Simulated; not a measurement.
The californium ion Cf4+, configuration [Rn] 5f8.

Method: scalar-relativistic Kohn-Sham, r2SCAN, spin-polarised, spherical densities, finite nucleus; open shells are filled with parallel spins first (spin-orbit coupling, left out, can overturn this in heavy ions); meta-GGA in the generalised Kohn-Sham scheme; Fermi nuclear charge, rms radius 5.84 fm (estimated from 0.836 A^(1/3) + 0.57 fm); computed with a radial shooting solver on a logarithmic mesh with Libxc functionals.

Energy parts (hartree):
total: -32914.0256
kinetic: 39790.7273
electron-nucleus: -84156.1861
Hartree: 11980.1628
exchange-correlation: -528.7295

Orbitals (lengths in bohr, moments of r in powers of bohr; <r^-3> diverges for s and p1/2):
orbital  occ.  eigenvalue (hartree)   <1/r>      <r^2>      <r>  <r^-3>
1s down     1             -4986.121   138.0  0.0002180  0.01240       -
1s up       1             -4986.121   138.0  0.0002180  0.01240       -
2s down     1             -958.4448   32.60   0.003226  0.05198       -
2s up       1             -958.4447   32.60   0.003226  0.05198       -
2p up       3             -777.7381   26.21   0.002992  0.04935   62490
2p down     3             -777.7377   26.21   0.002992  0.04935   62490
3s up       1             -248.7379   11.95    0.02067   0.1342       -
3s down     1             -248.6925   11.95    0.02067   0.1342       -
3p up       3             -199.1588   10.17    0.02277   0.1400   15570
3p down     3             -199.1107   10.17    0.02277   0.1400   15570
3d up       5             -160.1063   9.352    0.01910   0.1279    1621
3d down     5             -160.0695   9.353    0.01910   0.1279    1622
4s up       1             -67.26028   5.230    0.09404   0.2888       -
4s down     1             -67.23984   5.227    0.09409   0.2888       -
4p up       3             -51.05475   4.528     0.1116   0.3136    4239
4p down     3             -51.04246   4.526     0.1116   0.3136    4234
4d up       5             -36.10927   4.083     0.1210   0.3245   407.9
4d down     5             -36.09320   4.082     0.1210   0.3245   407.5
4f up       7             -20.83741   3.741     0.1159   0.3157   93.31
4f down     7             -20.80069   3.740     0.1158   0.3156   93.24
5s up       1             -16.74532   2.390     0.3914   0.5920       -
5s down     1             -16.62133   2.403     0.3885   0.5897       -
5p up       3             -11.62819   2.045     0.5006   0.6682    1056
5p down     3             -11.45699   2.058     0.4968   0.6655    1071
5d up       5              -6.55456   1.723     0.6737   0.7708   85.96
5d down     5              -6.35130   1.732     0.6712   0.7688   87.18
6s up       1              -3.78101   1.049      1.793    1.268       -
6s down     1              -3.63115   1.028      1.851    1.288       -
6p up       3              -2.47544  0.8431      2.636    1.536   190.3
6p down     3              -2.37868  0.8223      2.738    1.566   177.5
5f up       7              -1.87423   1.225      1.352    1.068   11.13
5f down     1              -1.68083   1.206      1.433    1.094   10.85

The highest occupied level is 5f down at -45.738 eV. For comparison, the ionisation energy in NIST's Atomic Spectra Database is 52 eV (theoretical). In exact Kohn-Sham theory the highest level is minus the ionisation energy, but local and semilocal functionals leave it too shallow, through self-interaction and a potential that decays too fast; potentials with the right tail come closer. Summed over all electrons, <r^2> = 45.25 bohr^2, which gives a Langevin (diamagnetic) susceptibility term of -35.8 x 10^-6 cm^3/mol. Spin moment in Bohr magnetons: 6. The density falls to 0.001 e/bohr^3 at r = 3.20 bohr.

Timing: the run behind this took 0.25 s (wall time) on one thread (processor not recorded).
